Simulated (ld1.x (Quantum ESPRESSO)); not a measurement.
**Logarithmic derivatives: H, TM**

```json
{
  "Element": "H (Z = 1)",
  "Generator": "ld1.x (Quantum ESPRESSO) 7.5",
  "Type": "norm-conserving Troullier–Martins (Kleinman–Bylander form)",
  "Functional": "PBE",
  "Relativity": "scalar-relativistic",
  "Frozen core": "none",
  "Valence charge": "1",
  "Reference configuration": "1s1",
  "Partial waves": "1s (bound): rc 1.00 bohr",
  "Local potential": "all-electron potential smoothed inside 0.80 bohr (lloc = -1)",
  "Core correction": "none"
}
```

The phase is arctan(r·u′/u) with u = r·R(r), unwrapped; energies in Ry, scanned from -2 to 5 Ry. A pole is an energy at which the radial function vanishes at the test radius. The pseudo phase is shifted by a multiple of π to meet the all-electron one at the reference energy, and phase errors are pseudo minus all-electron; the curves can meet again beyond the range given. Levels narrower than the energy grid can be missing from the lists of poles.

```csv
channel,radius (bohr),reference energy (Ry),"poles, all-electron","poles, pseudo",unbroken range about the reference energy with phases within 0.05 rad,phase error 1 Ry above the reference energy (rad)
s,1.10,-0.48,4.10,4.13,the whole range,+0.000
```

Phases in the s channel:

| E (Ry) | all-electron | pseudo |
| --- | --- | --- |
| -2.00 | 0.712 | 0.713 |
| -1.52 | 0.550 | 0.550 |
| -1.04 | 0.318 | 0.318 |
| -0.56 | 0.003 | 0.003 |
| -0.08 | -0.364 | -0.364 |
| 0.40 | -0.701 | -0.701 |
| 0.88 | -0.957 | -0.957 |
| 1.36 | -1.139 | -1.138 |
| 1.84 | -1.268 | -1.267 |
| 2.32 | -1.363 | -1.361 |
| 2.80 | -1.436 | -1.434 |
| 3.28 | -1.494 | -1.492 |
| 3.76 | -1.541 | -1.539 |
| 4.24 | -1.582 | -1.580 |
| 4.72 | -1.618 | -1.615 |

Run time: the calculation behind this needed 0.17 s on one thread (processor not recorded).
